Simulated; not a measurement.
`B[O][AlH][BH2]` + CH₃SH → `B[O][AlH][CH2]S` + BH₃  (formal exchange of groups at the Al–B bond)

Isolated molecules relaxed with PBE0-D4/def2-TZVP; ΔE leaves out vibrations. CCSD(T)/CBS is the MP2 limit (def2-TZVPP, def2-QZVPP) plus CCSD(T) − MP2 in def2-TZVPP, frozen cores. This one scheme is used for every species. DFT in def2-TZVPP. One conformer a species, not always the lowest.

`B[O][AlH][BH2]`:

Cartesian coordinates in Å:
```
B 0.289 0.986 -1.991
O -0.236 0.419 -0.906
Al -0.888 -0.304 0.478
B 0.475 -0.919 1.982
H 0.448 2.180 -2.022
H 0.605 0.298 -2.929
H -2.467 -0.445 0.503
H 0.816 -0.200 2.879
H 0.958 -2.016 2.006
```

CH₃SH:

Cartesian coordinates in Å:
```
C 0.004 -0.040 0.490
S -0.292 -0.608 -1.199
H 1.058 0.170 0.662
H -0.298 -0.859 1.143
H -0.600 0.835 0.729
H 0.128 0.502 -1.824
```

`B[O][AlH][CH2]S`:

Cartesian coordinates in Å:
```
B -1.699 0.973 -1.678
O -1.188 -0.004 -0.927
Al -0.430 -1.126 0.069
C 1.138 -0.562 1.092
S 1.539 1.167 0.782
H -2.550 1.690 -1.219
H -1.309 1.117 -2.808
H -1.019 -2.587 0.132
H 0.930 -0.731 2.154
H 1.975 -1.213 0.819
H 2.613 1.278 1.583
```

BH₃:

```xyz
4

B     0.000    0.000    0.000
H    -0.499    1.057   -0.240
H    -0.682   -0.975    0.093
H     1.182   -0.083    0.146
```

CCSD(T)/CBS gives -26.7 kJ/mol.

**Question.** Another level gave -29.9 kJ/mol. Which?
A. ωB97M-V/def2-TZVPP
B. MP2/def2-TZVPP
C. HF/def2-TZVPP
D. PBE/def2-TZVPP

**Answer.** A. ωB97M-V -29.9, HF/def2-TZVPP -22.4, PBE -14.2, MP2/def2-TZVPP -34.7 kJ/mol.

Largest T1 diagnostic among the species: 0.014.

The D4 term adds −7.3 kJ/mol with B3LYP and −4.1 kJ/mol with PBE0; it sums over pairs of atoms, weighted by their polarisabilities, and B3LYP, whose exchange is more repulsive, gets the larger term.

B3LYP here is the variant with VWN-RPA as its local correlation; programs differ in this.

CCSD(T)/CBS has its own doubt, a few kJ/mol and more with outer-core shells, so smaller differences from it don't rank the levels.

Wall times of runs on species here (4 to 11 atoms): B97M-V/def2-TZVPP single point (3 runs), 0.9 to 8 s each; PBE0-D4/def2-TZVPP single point (4 runs), 0.35 to 2.8 s each; PBE0-D4/def2-TZVP vibrational analysis (3 runs), 3.5 to 81 s each; CCSD(T)/def2-QZVPP single point (2 runs), 4.6 to 14 s each; MP2/def2-QZVPP single point (2 runs), 13 to 18 s each; CCSD(T)/def2-TZVPP single point (4 runs), 0.85 s to 2 min each. They ran on 2 to 4 threads of Arm Neoverse V2 or Intel Xeon 6975P-C (where recorded). Some hosts were shared, and the program was a development build.
